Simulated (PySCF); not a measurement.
**Electron correlation in Fr (francium, neutral)**

Starting occupation: [Rn] 7s1, 7s1/2 with m_j = +1/2. Calculation: PySCF 2.14, in dyall-v2z (27s24p15d8f, 230 functions); X2C-1e with screened-nucleus spin-orbit coupling, Gaussian nucleus. Frozen: [Xe] 4f14 5d10; 9 electrons correlated; the 234 highest virtual spinors left out.

MP2 pair energies summed by pair of shells (mhartree):

```csv
pair,energy,share (%)
6p3/2-6p3/2,-36.34,32.9
6p1/2-6p3/2,-32.44,29.3
6p3/2-6s1/2,-11.62,10.5
6p3/2-7s1/2,-9.18,8.3
6p1/2-6p1/2,-7.75,7.0
6p1/2-6s1/2,-5.77,5.2
6s1/2-6s1/2,-3.83,3.5
6p1/2-7s1/2,-3.08,2.8
6s1/2-7s1/2,-0.58,0.5
```

Total MP2 correlation energy: -110.58 mhartree.

This basis was not built for core-valence correlation, so the inner-shell part is incomplete.

Cost: the PySCF run behind this took 0.88 s (wall time) on 4 threads of Arm Neoverse V1. The host was shared with other jobs, which can slow a run. Work shared with other runs, such as the integrals, isn't counted.
